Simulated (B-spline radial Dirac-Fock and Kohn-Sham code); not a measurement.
Successive ionisation energies of francium: Dirac-Fock against NIST

The computed values come from a radial atomic solver: ΔSCF Dirac-Fock with Breit, self-energy and vacuum polarisation, finite nucleus, configuration average. Each value is the difference of the configuration-average energies of two neighbouring ions in their tabulated ground configurations. Electron correlation is not included. NIST's values refer to the lowest levels; many for high charge states are themselves semi-empirical or theoretical. Where a p, d or f shell is open in either ion the computed value averages over both j values and all terms, while the table refers to the lowest levels; that difference holds spin-orbit splitting (largest in heavy or highly charged ions), term energies where several electrons share open shells, and correlation, and it can reach 10 % or more.

| ion | configuration | computed (eV) | NIST (eV) | kind | NIST − computed (eV) |
| --- | --- | --- | --- | --- | --- |
| Fr³¹⁺ | [Kr] 4d10 4f10 | 1195.4 | 1180 ± 60 | theoretical | -15.44 |
| Fr³²⁺ | [Kr] 4d10 4f9 | 1256.2 | 1250 ± 60 | theoretical | -6.22 |
| Fr³³⁺ | [Kr] 4d10 4f8 | 1318.1 | 1320 ± 70 | theoretical | +1.92 |
| Fr³⁴⁺ | [Kr] 4d10 4f7 | 1381.0 | 1380 ± 70 | theoretical | -1.02 |
| Fr³⁵⁺ | [Kr] 4d10 4f6 | 1445.0 | 1460 ± 70 | theoretical | +14.97 |
| Fr³⁶⁺ | [Kr] 4d10 4f5 | 1510.1 | 1530 ± 80 | theoretical | +19.90 |
| Fr³⁷⁺ | [Kr] 4d10 4f4 | 1576.2 | 1600 ± 80 | theoretical | +23.78 |
| Fr³⁸⁺ | [Kr] 4d10 4f3 | 1643.4 | 1670 ± 90 | theoretical | +26.60 |
| Fr³⁹⁺ | [Kr] 4d10 4f2 | 1711.6 | 1740 ± 90 | theoretical | +28.39 |
| Fr⁴⁰⁺ | [Kr] 4d10 4f1 | 1780.9 | 1810 ± 90 | theoretical | +29.14 |
| Fr⁴¹⁺ | [Kr] 4d10 | 2135.5 | 2119 ± 4 | theoretical | -16.53 |
| Fr⁴²⁺ | [Kr] 4d9 | 2200.9 | 2182 ± 4 | theoretical | -18.93 |
| Fr⁴³⁺ | [Kr] 4d8 | 2267.0 | 2247 ± 4 | theoretical | -19.97 |
| Fr⁴⁴⁺ | [Kr] 4d7 | 2333.6 | 2317 ± 4 | theoretical | -16.62 |
| Fr⁴⁵⁺ | [Kr] 4d6 | 2400.9 | 2384 ± 4 | theoretical | -16.91 |
| Fr⁴⁶⁺ | [Kr] 4d5 | 2468.8 | 2450 ± 4 | theoretical | -18.82 |
| Fr⁴⁷⁺ | [Kr] 4d4 | 2537.4 | 2564 ± 4 | theoretical | +26.65 |
| Fr⁴⁸⁺ | [Kr] 4d3 | 2606.5 | 2631 ± 4 | theoretical | +24.49 |
| Fr⁴⁹⁺ | [Kr] 4d2 | 2676.3 | 2706 ± 4 | theoretical | +29.71 |

Problem. Where in this range is the largest relative jump, and why?

Solution. From Fr⁴⁰⁺ (1780.9 eV) to Fr⁴¹⁺ (2135.5 eV), a factor of 1.20. The configuration goes from [Kr] 4d10 4f1 to [Kr] 4d10, so the next electron comes out of a deeper subshell.
